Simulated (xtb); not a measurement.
OZr, charge +1, doublet, at a GFN2-xTB geometry of the parent state (such geometries of metal compounds can be far from the true shape) (a state made from the parent by changing its charge; the spin is typed, not shown lowest).

xtb was given this input:
```
$ xtb mol.xyz --gfn 1 --chrg 1 --uhf 1 --json

# file mol.xyz
2

Zr    -0.00000000    -0.00000000    -0.29196683
O      0.00000000     0.00000000     1.45983413
```

### Question
What does this run give for the partial charges in atom order, total energy?

### Answer

| Property | Value |
|---|---|
| partial charges in atom order | Zr1 1.53, O2 -0.53 |
| total energy | -5.5010 Eh |
